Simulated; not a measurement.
Complexes of Cu with 9 d electrons: gap (eV) at several levels, gas phase, relaxed structures. HOMO and LUMO are taken over both spins. Names give formal oxidation states. The structures are stationary points that may keep the symmetry of their start.

| species | state | geometry | PBE-D4/def2-SVP | PBE-D4/def2-TZVP | PBE0-D4/def2-SVP | PBE0-D4/def2-TZVP |
| --- | --- | --- | --- | --- | --- | --- |
| [Cu(H2O)3Br]+ (CuBrO3H6⁺) | doublet | PBE0-D4/def2-SVP | 0.56 | 0.63 | 3.04 | 3.21 |
| trans-Cu(OH)2(SMe2)2 (C4H14CuO2S2) | doublet | PBE-D4/def2-SVP | 0.73 | 0.73 | 3.55 | 3.60 |
| trans-Cu(NH3)2(malonaldehydate)2 (C6H12CuN2O4) | doublet | PBE-D4/def2-SVP | 0.40 | 0.48 | 4.17 | 4.30 |
| Cu(en)(CN)2 (C4H8CuN4) | doublet | PBE-D4/def2-SVP | 0.80 | 0.83 | 3.94 | 4.07 |
| cis-Cu(NH3)2Cl2 (CuN2Cl2H6) | doublet | r2SCAN-D4/def2-SVP | 0.85 | 0.85 | 3.67 | 3.80 |
| Cu(en)(ox) (C4H8CuN2O4) | doublet | r2SCAN-D4/def2-SVP | 0.82 | 0.85 | 3.30 | 3.52 |
| cis-Cu(acnac)2 (C10H16CuN2O2) | doublet | PBE-D4/def2-SVP | 0.98 | 1.01 | 4.01 | 4.19 |
| Cu(NH3)2(NCS)2 (C2H6CuN4S2) | doublet | r2SCAN-D4/def2-SVP | 0.57 | 0.57 | 2.44 | 2.48 |
| Cu(NH2)2 (CuN2H4) | doublet | r2SCAN-D4/def2-TZVP | 1.01 | 0.99 | 3.16 | 3.23 |

(1) Estimate the column for r2SCAN-D4/def2-TZVP.

(1) [Cu(H2O)3Br]+ (CuBrO3H6⁺) 1.02; trans-Cu(OH)2(SMe2)2 (C4H14CuO2S2) 1.25; trans-Cu(NH3)2(malonaldehydate)2 (C6H12CuN2O4) 0.98; Cu(en)(CN)2 (C4H8CuN4) 1.41; cis-Cu(NH3)2Cl2 (CuN2Cl2H6) 1.41; Cu(en)(ox) (C4H8CuN2O4) 1.32; cis-Cu(acnac)2 (C10H16CuN2O2) 1.71; Cu(NH3)2(NCS)2 (C2H6CuN4S2) 0.89; Cu(NH2)2 (CuN2H4) 1.54.

Cost: 79 timed runs behind this (inputs of 7 to 31 atoms) took 0.55 s to 3 min of wall time each (median 6.5 s), on 2 to 4 threads of various AMD EPYC, Arm Neoverse and Intel Xeon processors, plus one NVIDIA H100 GPU for 34 of the runs. The hosts and some GPUs were shared, so the times are rough. The program was a development build.
